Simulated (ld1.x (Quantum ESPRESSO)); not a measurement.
Results of a calculation; reference values are marked as such.
Pseudopotentials across the periodic table

Generated with ld1.x 7.5 (TM, RRKJ, ultrasoft, PAW), atompaw 4.2 or ONCVPSP 4.0.1. The cutoff is in Ry: for ld1.x and atompaw files where the sum of valence levels is converged to 10 mRy in a Bessel basis, for ONCV files where the hardest occupied wave has 1 mHa per electron of residual kinetic energy. The error is the largest all-electron minus pseudo excitation energy over each file’s own test configurations (ionisations up to +4, promotions, holes and added fractions of an electron), all of which were solved. The labels leave out finer settings (local radius, basis sizes, second energies), which also bear on the numbers. Spin-polarised tests are not counted. The rows are a selection from randomly drawn settings: files with unsolved tests, undetermined cutoffs or missed reference levels are left out.

A true bound ghost makes a file unfit for plane-wave use even where its test errors are small: the radial tests pick states by their node count and pass the ghost by.

```tsv
element	potential	cutoff (Ry)	largest error (meV)	bound ghosts
Al	TM, PBE, scalar-relativistic, rc 2.30/2.60/2.15 (spd), local smoothed, core correction no, reference 3s1.5 3p1.5	8	+22	none
P	TM, PBE, non-relativistic, rc 1.40/1.78 (sp), local s, core correction no, reference 3s2 3p3	30	+55	none
Co	TM semilocal, PBEsol, scalar-relativistic, rc 1.95/3.05/1.65 (spd), local p, core correction no, reference 3d7 4s2 4p0	100	-428	none
Zn	TM, Wu–Cohen, scalar-relativistic, rc 2.20/2.35/2.25 (spd), local s, core correction yes, reference 4s1.75 4p0	10	-215	d
Zn	TM semilocal, PBE, scalar-relativistic, rc 1.45/3.05/1.20 (spd), local d, core correction yes, reference 3d10 4s1.75 4p0	180	-134	none
In	TM, Wu–Cohen, scalar-relativistic, rc 1.55/1.95 (sp), local smoothed, core correction yes, reference 5s1 5p0	35	-253	s, d
Pt	TM, LDA (PZ), fully relativistic, rc 2.25/1.35/2.05/2.35 (spdf), local s, core correction yes, reference 5p6 5d9 6s1 6p0	100	-696	none
U	TM, PW91, fully relativistic, rc 3.20/2.55/2.90/1.70 (spdf), local s, core correction yes, reference 5f3 6p6 6d1 7s2 7p0	90	-122	none
```

Q: Fill in the row for Ra: TM, LDA (PZ), scalar-relativistic, rc 2.90/3.50/6.40 (spd), local s, core correction yes, reference 6d0 7s1.75 7p0.25.

A: cutoff 12 Ry, largest error -33 meV, bound ghosts: p.

Q: Fill in the row for Sc: TM, PW91, scalar-relativistic, rc 2.10/3.30/1.25 (spd), local s, core correction yes, reference 3d1 4s0 4p0.

A: cutoff 90 Ry, largest error -199 meV, bound ghosts: none.

Timing: 10 timed runs behind this took 0.6 to 3.5 s of wall time each (median 1.6 s), on one thread (processor not recorded).
